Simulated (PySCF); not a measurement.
Caution: the restricted solution is unstable towards spin-unrestricted or complex orbitals, so a lower solution exists.

[Cr(OH)2] (charge 0, multiplicity 1)

Level of theory: PySCF with TPSSh-D3(BJ)/def2-TZVP // r2SCAN-D4/def2-SVP.

* **HOMO**: -4.73 eV
* **dipole moment**: 0.367 e·Å
* **LUMO**: -3.03 eV
* **HOMO–LUMO gap**: 1.69 eV
* **mean distance from the central atom to its bonded neighbours**: 1.703 Å
* **coordination number**: 2
* **charge on the central atom (Mulliken)**: 0.86 e
* **charge on the central atom (meta-Löwdin)**: 0.70 e
* **total energy**: -32549.66 eV
* **cost**: around 120 core-seconds (rough)

Bonded distances (Å): Cr1–O2 1.703, Cr1–O4 1.703, O2–H3 0.965, O4–H5 0.965. Bond angles (°): O2–Cr1–O4 149.1, Cr1–O2–H3 147.7, Cr1–O4–H5 147.7.
Charge 0, spin multiplicity 1.
